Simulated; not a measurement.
Spin states of AuCl, started from a rough parent molecule geometry. Each multiplicity (1, 3) was relaxed separately from this start (or a copy with other small noise):

```xyz
2

Au    -0.7064    -0.5954    -0.6679
Cl     0.7064     0.5954     0.6679
```

Charge 0. Energies are electronic, without zero-point terms. Runs at multiplicity 5 are not shown (unconverged, doubtful or too high), so this orders the listed states alone. The multiplicity alone is fixed; the spatial state is the one that the search reached.

What spin state does B3LYP (VWN5)/def2-TZVP with def2 ECPs (unrestricted) prefer here?

Singlet < triplet. The singlet lies lowest; the triplet follows 48.3 kcal/mol above it.

```
state    ΔE (kcal/mol)  <S²>  point group     bonding  Hessian
-------  -------------  ----  -----------  ----------  -------
singlet            0.0  0.00          C∞v  same bonds  minimum
triplet           48.3  2.00          C∞v  same bonds  minimum
```

- singlet: Distances (Å): Au1–Cl2 2.255.
- triplet: Bonds (Å): Au1–Cl2 2.397.

Spin–orbit coupling is left out, which matters for heavy atoms.
